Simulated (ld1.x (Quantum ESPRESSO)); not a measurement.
**Logarithmic derivatives: titanium, PAW**

ld1.x (Quantum ESPRESSO) 7.5 input, shortened:

```
&input
   title='Ti', zed=22., rel=2, dft='PZ', iswitch=3,
   config='[Ar] 3d2 4s2 4p0', rel_dist='average'
 /
 &inputp
   pseudotype=3, lpaw=.true., tm=.true., lloc=-1, rcloc=2.05,
   nlcc=.true., new_core_ps=.true.,
   which_augfun='BESSEL', rmatch_augfun=0.85
 /
6
3S  1  0   2.00   0.00  1.35  1.50  0.0
4S  2  0   2.00   0.00  1.35  1.50  0.0
3P  2  1   6.00   0.00  2.05  2.15  0.0
4P  3  1   0.00   0.00  2.05  2.15  0.0
3D  3  2   2.00   0.00  1.00  1.35  0.0
3D  3  2   0.00   0.05  1.00  1.35  0.0
 &test
   configts(1)='3s2 3p6 3d2 4s2 4p0'
 /
```

Open shells are filled in proportion to 2j + 1 (rel_dist='average').

The phase is arctan(r·u′/u) with u = r·R(r), unwrapped; energies in Ry, scanned from -7 to 5 Ry. A pole is an energy at which the radial function vanishes at the test radius. The pseudo phase is shifted by a multiple of π to meet the all-electron one at the reference energy, and phase errors are pseudo minus all-electron; the curves can meet again beyond the range given. Levels narrower than the energy grid can be missing from the lists of poles.

Task: For each channel, where are the poles, and over which energies does the pseudopotential scatter like the atom?

Result:

| channel | radius (bohr) | reference energy (Ry) | poles, all-electron | poles, pseudo | unbroken range about the reference energy with phases within 0.05 rad | phase error 1 Ry above the reference energy (rad) |
| --- | --- | --- | --- | --- | --- | --- |
| s | 2.35 | -0.34 | -4.50, 3.71 | -4.50, 3.70 | the whole range | -0.000 |
| p1/2 | 2.35 | -0.11 | -2.75, 4.67 | -2.75, 3.85 | below 1.1 | -0.027 |
| p3/2 | 2.35 | -0.11 | -2.69, 4.73 | -2.69, 3.87 | below 1.1 | -0.026 |
| d3/2 | 2.35 | -0.33 | 0.11 | 0.11 | the whole range | -0.000 |
| d5/2 | 2.35 | -0.33 | 0.12 | 0.12 | the whole range | +0.000 |

The ghost test of this file was not conclusive.

Phases in the d3/2 channel:

| E (Ry) | all-electron | pseudo |
| --- | --- | --- |
| -7.00 | 1.409 | 1.409 |
| -6.48 | 1.403 | 1.403 |
| -5.96 | 1.396 | 1.396 |
| -5.44 | 1.387 | 1.387 |
| -4.92 | 1.378 | 1.378 |
| -4.40 | 1.366 | 1.366 |
| -3.88 | 1.352 | 1.352 |
| -3.36 | 1.335 | 1.335 |
| -2.84 | 1.312 | 1.312 |
| -2.32 | 1.280 | 1.281 |
| -1.80 | 1.231 | 1.231 |
| -1.28 | 1.134 | 1.134 |
| -0.76 | 0.797 | 0.797 |
| -0.24 | -1.164 | -1.164 |
| 0.28 | -1.652 | -1.652 |
| 0.80 | -1.808 | -1.808 |
| 1.32 | -1.951 | -1.950 |
| 1.84 | -2.182 | -2.181 |
| 2.36 | -2.737 | -2.731 |
| 2.88 | -3.726 | -3.714 |
| 3.40 | -4.245 | -4.237 |
| 3.92 | -4.452 | -4.446 |
| 4.44 | -4.558 | -4.553 |
| 4.96 | -4.625 | -4.619 |

Run time: a run of the calculation behind this took 2.8 s (wall time) on one thread (processor not recorded).
